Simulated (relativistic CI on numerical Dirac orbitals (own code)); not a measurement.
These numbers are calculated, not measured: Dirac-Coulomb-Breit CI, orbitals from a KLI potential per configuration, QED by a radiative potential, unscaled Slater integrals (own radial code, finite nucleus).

CI space (outside the closed core [Ar] 3d10 4s2): 4p6 4d10 4f14, 4p6 4d10 4f13 5s, 4p6 4d10 4f12 5s2, 4p6 4d10 4f13 5p, 4p6 4d10 4f12 5s 5p, 4p6 4d9 4f14 5s, 4p6 4d10 4f13 5d, 4p6 4d9 4f13 5s2, 4p6 4d10 4f12 5s 5d, 4p6 4d10 4f12 5p2, 4p6 4d10 4f13 5f, 4p6 4d9 4f13 5s 5p, 4p6 4d9 4f14 5p, 4p6 4d10 4f12 5p 5d, 4p6 4d10 4f13 6s, 4p6 4d8 4f14 5s2, 4p6 4d10 4f13 5g, 4p6 4d9 4f13 5s 5d, 4p6 4d9 4f13 5p2, 4p6 4d10 4f12 5d2, 4p5 4d10 4f13 5s2, 4p6 4d9 4f14 5d, 4p6 4d10 4f13 6p, 4p5 4d10 4f14 5s, 4p6 4d8 4f14 5s 5p, 4p6 4d9 4f13 5p 5d, 4p6 4d10 4f13 6d, 4p5 4d10 4f13 5s 5p, 4p6 4d9 4f14 5f, 4p6 4d10 4f13 6f, 4p6 4d8 4f14 5s 5d, 4p6 4d8 4f14 5p2, 4p6 4d9 4f13 5d2, 4p6 4d10 4f13 7s, 4p6 4d9 4f14 6s, 4p5 4d10 4f14 5p. Levels of other configurations are missing.

At this charge energies of transitions that change n are usually good to better than 1 %, and those within a shell (Δn = 0) to a few per cent.

Outline of the computed level scheme of Rg LII. Lowest level of each configuration: 4p6 4d10 4f14 1S_0 at 0.000 eV; 4p6 4d10 4f13 5s 3F°_4 at 394.481 eV; 4p6 4d10 4f13 5p 3D_3 at 506.404 eV; 4p6 4d10 4f12 5s2 3H_6 at 801.190 eV; 4p6 4d10 4f12 5s 5p 5G°_6 at 900.598 eV; 4p6 4d9 4f14 5s 3D_3 at 914.517 eV.

Some strong electric-dipole decays among the lowest 45 levels: 4p6 4d9 4f14 5s 1D_2 → 4p6 4d10 4f13 5s 1F°_3 (5.5e+12 s⁻¹); 4p6 4d9 4f14 5s 3D_3 → 4p6 4d10 4f13 5s 3F°_4 (5.1e+12 s⁻¹); 4p6 4d10 4f13 5p 3G_5 → 4p6 4d10 4f13 5s 3F°_4 (3.4e+12 s⁻¹); 4p6 4d10 4f13 5p 3G_4 → 4p6 4d10 4f13 5s 3F°_3 (3.4e+12 s⁻¹); 4p6 4d10 4f13 5p 3D_1 → 4p6 4d10 4f13 5s 3F°_2 (3.1e+12 s⁻¹); 4p6 4d10 4f13 5p 1D_2 → 4p6 4d10 4f13 5s 1F°_3 (3.0e+12 s⁻¹); 4p6 4d10 4f13 5p 3F_2 → 4p6 4d10 4f13 5s 3F°_2 (2.7e+12 s⁻¹); 4p6 4d10 4f13 5p 1F_3 → 4p6 4d10 4f13 5s 1F°_3 (2.6e+12 s⁻¹).

LS names give the leading component of a level, which can be under half, so a name can repeat, a term be missing and a line seem to break the LS rules.

Timing: the calculation behind this took 9.9 s (wall time) on one thread (processor not recorded).
